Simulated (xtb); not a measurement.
xtb input:

```bash
xtb mol.xyz --gfn 2 --sp --chrg 0 --uhf 0
```
mol.xyz:
```
17

C     -2.42491314    -1.03475260     0.20282791
C     -1.15660579    -0.25381396     0.01052330
C     -1.16952162     1.05796522    -0.46216143
C      0.03653262     1.72366942    -0.61736873
C      1.21453886     1.06602248    -0.29858977
C      1.14601171    -0.24603196     0.16850711
C      2.38139492    -1.01850904     0.53259126
N     -0.01871651    -0.88307560     0.31629224
H     -3.30356912    -0.45038549    -0.06869343
H     -2.51895064    -1.34872802     1.24398006
H     -2.40385326    -1.94155721    -0.40436506
H     -2.10713547     1.54156502    -0.70155849
H      0.05813502     2.74290631    -0.98243002
H      2.17278800     1.55602960    -0.40791067
H      2.33446437    -1.33232525     1.57697544
H      3.28494950    -0.42811870     0.38334833
H      2.44956175    -1.92515444    -0.07136968
```

Which total energy does the run end on?

-22.49450 Eh (GFN2-xTB).
